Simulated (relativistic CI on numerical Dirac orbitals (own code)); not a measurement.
**Forbidden lines of Rf²⁹⁺**

Computed by Dirac-Coulomb-Breit CI, orbitals from a KLI potential per configuration, model QED (radiative potential, 1s self-energy scaled to tabulated hydrogen-like ionisation energies), unscaled Slater integrals (own radial code, finite nucleus).

Configuration list (outside the closed core [Kr] 4d10 4f14): 5s2 5p6 5d7, 5s2 5p6 5d6 5f, 5s2 5p5 5d8, 5s2 5p4 5d9, 5s2 5p6 5d6 6s, 5s2 5p6 5d6 5g, 5s 5p6 5d8, 5s2 5p6 5d6 6p, 5s2 5p6 5d5 5f 6s, 5s2 5p6 5d5 6s2, 5p6 5d9, 5s2 5p6 5d6 6d, 5s2 5p6 5d5 6p2, 5s 5p5 5d9, 5s2 5p6 5d6 7s, 5s 5p6 5d7 6s. Levels of other configurations are missing.

```
λ vac (Å)                         Lower                         Upper  Type   A (s⁻¹)  E lower (cm⁻¹)  E upper (cm⁻¹)
   64.358        5s2 5p6 5d7 4F_9/2 [1]    5s2 5p6 5d6 6s 4P_5/2 [88]    E2  3.15e+07               0         1553816
   64.481        5s2 5p6 5d7 4F_9/2 [1]    5s2 5p6 5d6 6s 2F_7/2 [84]    E2  5.01e+07               0         1550841
   64.941        5s2 5p6 5d7 2P_3/2 [2]    5s2 5p6 5d6 6s 2D_3/2 [98]    E2  4.94e+07           24794         1564647
   65.245        5s2 5p6 5d7 4F_9/2 [1]    5s2 5p6 5d6 6s 4F_9/2 [72]    E2  2.52e+07               0         1532685
   65.401        5s2 5p6 5d7 2P_3/2 [2]    5s2 5p6 5d6 6s 4P_5/2 [88]    E2  5.08e+06           24794         1553816
   65.529        5s2 5p6 5d7 2P_3/2 [2]    5s2 5p6 5d6 6s 2F_7/2 [84]    E2  1.07e+07           24794         1550841
   65.682        5s2 5p6 5d7 2D_5/2 [3]    5s2 5p6 5d6 6s 2D_3/2 [98]    E2  2.43e+07           42155         1564647
   66.152        5s2 5p6 5d7 2D_5/2 [3]    5s2 5p6 5d6 6s 4P_5/2 [88]    E2  5.54e+06           42155         1553816
   66.283        5s2 5p6 5d7 2D_5/2 [3]    5s2 5p6 5d6 6s 2F_7/2 [84]    E2  2.42e+07           42155         1550841
   67.090        5s2 5p6 5d7 2D_5/2 [3]    5s2 5p6 5d6 6s 4F_9/2 [72]    E2  2.23e+06           42155         1532685
   395.11        5s2 5p6 5d7 4P_5/2 [7]       5s2 5p6 5d7 2D_5/2 [18]    M1  6.22e+04          203955          457052
   396.80        5s2 5p6 5d7 2P_3/2 [2]       5s2 5p6 5d7 2D_3/2 [12]    M1  1.59e+04           24794          276812
   426.16        5s2 5p6 5d7 2D_5/2 [3]       5s2 5p6 5d7 2D_3/2 [12]    M1  3.98e+04           42155          276812
   435.13        5s2 5p6 5d7 4F_9/2 [1]       5s2 5p6 5d7 2F_7/2 [10]    M1  7.05e+03               0          229815
   440.07       5s2 5p6 5d7 2F_7/2 [10]       5s2 5p6 5d7 2D_5/2 [18]    M1  2.24e+04          229815          457052
   444.51        5s2 5p6 5d7 4F_7/2 [4]       5s2 5p6 5d7 2G_7/2 [17]    M1  4.42e+04          178931          403900
   453.93       5s2 5p6 5d7 2F_5/2 [11]       5s2 5p6 5d7 2D_5/2 [18]    M1  5.89e+04          236755          457052
   458.35        5s2 5p6 5d7 4F_9/2 [1]       5s2 5p6 5d7 2H_11/2 [9]    M1  7.68e+03               0          218172
   471.21       5s2 5p6 5d7 4F_5/2 [13]       5s2 5p6 5d7 2D_3/2 [19]    M1  2.38e+05          375314          587536
   483.02        5s2 5p6 5d7 4F_9/2 [5]       5s2 5p6 5d7 2G_7/2 [17]    M1  5.99e+04          196871          403900
   488.63       5s2 5p6 5d7 4P_3/2 [14]       5s2 5p6 5d7 2D_3/2 [19]    M1  1.24e+05          382880          587536
   493.01        5s2 5p6 5d7 4F_9/2 [5]       5s2 5p6 5d7 2H_9/2 [16]    M1  8.61e+04          196871          399705
   507.58        5s2 5p6 5d7 4P_3/2 [6]       5s2 5p6 5d7 2P_1/2 [15]    M1  4.22e+04          198914          395926
   507.95        5s2 5p6 5d7 4F_9/2 [1]        5s2 5p6 5d7 4F_9/2 [5]    M1  8.86e+04               0          196871
   509.21        5s2 5p6 5d7 4F_7/2 [4]       5s2 5p6 5d7 4F_5/2 [13]    M1  2.34e+05          178931          375314
   513.88        5s2 5p6 5d7 2D_5/2 [3]       5s2 5p6 5d7 2F_5/2 [11]    M1  3.11e+04           42155          236755
   528.76        5s2 5p6 5d7 4P_1/2 [8]       5s2 5p6 5d7 2P_1/2 [15]    M1  1.36e+05          206803          395926
   532.88        5s2 5p6 5d7 2D_5/2 [3]       5s2 5p6 5d7 2F_7/2 [10]    M1  1.16e+04           42155          229815
   543.58        5s2 5p6 5d7 4P_3/2 [6]       5s2 5p6 5d7 4P_3/2 [14]    M1  1.15e+05          198914          382880
   549.42        5s2 5p6 5d7 2P_3/2 [2]        5s2 5p6 5d7 4P_1/2 [8]    M1  1.02e+05           24794          206803
   550.86       5s2 5p6 5d7 2H_11/2 [9]       5s2 5p6 5d7 2H_9/2 [16]    M1  5.01e+04          218172          399705
   554.81       5s2 5p6 5d7 2D_3/2 [12]       5s2 5p6 5d7 2D_5/2 [18]    M1  3.99e+04          276812          457052
   558.16        5s2 5p6 5d7 2P_3/2 [2]        5s2 5p6 5d7 4P_5/2 [7]    M1  4.06e+04           24794          203955
   558.87        5s2 5p6 5d7 4F_9/2 [1]        5s2 5p6 5d7 4F_7/2 [4]    M1  1.37e+05               0          178931
   558.89        5s2 5p6 5d7 4P_5/2 [7]       5s2 5p6 5d7 4P_3/2 [14]    M1  1.10e+05          203955          382880
   566.89        5s2 5p6 5d7 4P_3/2 [6]       5s2 5p6 5d7 4F_5/2 [13]    M1  2.96e+04          198914          375314
   574.32        5s2 5p6 5d7 2P_3/2 [2]        5s2 5p6 5d7 4P_3/2 [6]    M1  6.51e+04           24794          198914
   574.43       5s2 5p6 5d7 2F_7/2 [10]       5s2 5p6 5d7 2G_7/2 [17]    M1  2.36e+04          229815          403900
   583.57        5s2 5p6 5d7 4P_5/2 [7]       5s2 5p6 5d7 4F_5/2 [13]    M1  1.47e+04          203955          375314
   588.62       5s2 5p6 5d7 2F_7/2 [10]       5s2 5p6 5d7 2H_9/2 [16]    M1  1.16e+04          229815          399705
   598.28       5s2 5p6 5d7 2F_5/2 [11]       5s2 5p6 5d7 2G_7/2 [17]    M1  1.98e+04          236755          403900
   611.44  5s2 5p6 5d6 5f 4H°_13/2 [33]  5s2 5p6 5d6 5f 4I°_13/2 [74]    M1  4.79e+04         1370894         1534442
   618.05        5s2 5p6 5d7 2D_5/2 [3]        5s2 5p6 5d7 4P_5/2 [7]    M1  3.83e+04           42155          203955
   637.92        5s2 5p6 5d7 2D_5/2 [3]        5s2 5p6 5d7 4P_3/2 [6]    M1  6.92e+04           42155          198914
   731.12        5s2 5p6 5d7 2D_5/2 [3]        5s2 5p6 5d7 4F_7/2 [4]    M1  1.22e+04           42155          178931
```

Terms are leading LS components. Brackets give the number of a level in order of energy, since labels repeat. The list gives strong lines, with weight on those to low levels, among the lowest 200 of 2889 levels, so that lines to higher ones, which can be the strongest, are missing. Levels whose partners in the same complex of configurations lie outside the list can be far off, and so can their lines. Rates are taken at the computed energies, electric ones in the length gauge.

At this charge energies of transitions that change n are usually good to better than 1 %, and those within a shell (Δn = 0) to a few per cent. Terms inside the open d or f shell come out 10 to 20 % too wide with unscaled integrals.

LS names give the leading component of a level, which can be under half, so a name can repeat, a term be missing and a line seem to break the LS rules.

The calculation behind this needed 3.4 s (wall time) on one thread (processor not recorded).
